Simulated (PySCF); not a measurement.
Spectra and structures to be paired. Level of theory: PySCF 2.14.0, density-fitted response routines, TDDFT wB97X-D/def2-SVPD, vertical, gas phase, core orbitals frozen in the response, def2 core potentials past Kr. Geometries: PBE0-D3(BJ)/def2-SVP; one conformer of each isolated species. Triplets are in the Tamm–Dancoff approximation. Atoms past krypton carry core potentials; spin–orbit coupling is left out. Ions are computed without counter-ions or solvent.

A. `[H][Sn]([H])([CH3])[O]CC`
B. `[O]=[Ta-](=[O])([Cl])[Cl]`
C. `COCc1ccncc1`
D. `[CH]#[W]([CH3])([CH3])[CH3]`
E. `[Cl][Zr]([Cl])([Br])[Br]`

Lowest singlet levels (six at most, fewer where fewer were computed) with oscillator strengths:

1. 360 nm (f 0.000); 329 nm (f 0.000 summed over 2 states); 300 nm (f 0.025); 240 nm (f 0.000); 239 nm (f 0.011 summed over 2 states); 227 nm (f 0.060 summed over 2 states) [of 10 roots; the last level is left out, as the window may have cut its degenerate partner]; T1 2.96 eV
2. 243 nm (f 0.004); 230 nm (f 0.000); 222 nm (f 0.029); 197 nm (f 0.004); 178 nm (f 0.309); 173 nm (f 0.376); T1 4.34 eV
3. 243 nm (f 0.002); 240 nm (f 0.000); 239 nm (f 0.012); 232 nm (f 0.010); 229 nm (f 0.023); 221 nm (f 0.067); T1 4.81 eV
4. 204 nm (f 0.002); 177 nm (f 0.048); 176 nm (f 0.130); 174 nm (f 0.002); 164 nm (f 0.012); 160 nm (f 0.000); T1 5.71 eV
5. 247 nm (f 0.003); 215 nm (f 0.000); 207 nm (f 0.028); 205 nm (f 0.000); 203 nm (f 0.000); 202 nm (f 0.010); T1 4.87 eV

Question: Which spectrum belongs to which structure?

Answer: 1 = D, 2 = C, 3 = E, 4 = A, 5 = B.
- A: S1 at 6.07 eV, HOMO→LUMO (65%), HOMO→LUMO+2 (18%); Löwdin shares by element: HOMO oxygen 59%, carbon 15% or more, hydrogen 13% or more; LUMO tin 48%, hydrogen 20% or more, oxygen 10% (atoms not listed hold the other 22%); HOMO -9.16 and LUMO 1.52 eV.
- B: S1 at 5.01 eV, HOMO→LUMO (86%), HOMO→LUMO+1 (11%); for S1 the Löwdin share of tantalum is 8% in HOMO and 59% in LUMO (ligand-to-metal charge transfer by this measure); HOMO -5.45 and LUMO 4.64 eV; point group C2v, 3 of its 6 listed states under f = 0.0005.
- C: S1 at 5.10 eV, HOMO→LUMO (97%); Löwdin shares by element: HOMO nitrogen 59%, carbon 26% or more; LUMO carbon 50% or more, nitrogen 20% (atoms not listed hold the other 30%); HOMO -9.23 and LUMO 1.01 eV.
- D: S1 at 3.44 eV, HOMO-1/HOMO→LUMO/LUMO+1 (≥90%); for S1 the Löwdin share of tungsten is 40% in HOMO and 56% in LUMO+1; HOMO -8.48 and LUMO 0.48 eV.
- E: S1 at 5.11 eV, HOMO→LUMO+1 (90%); for S1 the Löwdin share of zirconium is at most 4% in HOMO and 71% in LUMO+1 (ligand-to-metal charge transfer by this measure); HOMO -10.91 and LUMO -1.25 eV; point group C2v, 1 of its 6 listed states under f = 0.0005.
B and C have S1 within 0.09 eV of each other; their strongest listed levels stand at 5.98 eV (f 0.028) and 7.18 eV (f 0.376).
B and E have S1 within 0.10 eV of each other; their strongest listed levels stand at 5.98 eV (f 0.028) and 5.62 eV (f 0.067).
C and E have S1 within 0.01 eV of each other; their strongest listed levels stand at 7.18 eV (f 0.376) and 5.62 eV (f 0.067).

A slash joins orbitals within 0.01 eV of each other, whose weights are summed (≥ marks a lower bound).

Timing: 5 timed runs behind this (TDDFT wB97X-D/def2-SVPD; inputs of 5 to 18 atoms) took 16 s to 5.1 min of wall time each (median 3.8 min), on one thread of AMD EPYC or Intel Xeon at 2.5 GHz (where recorded). Some hosts were shared with other jobs.
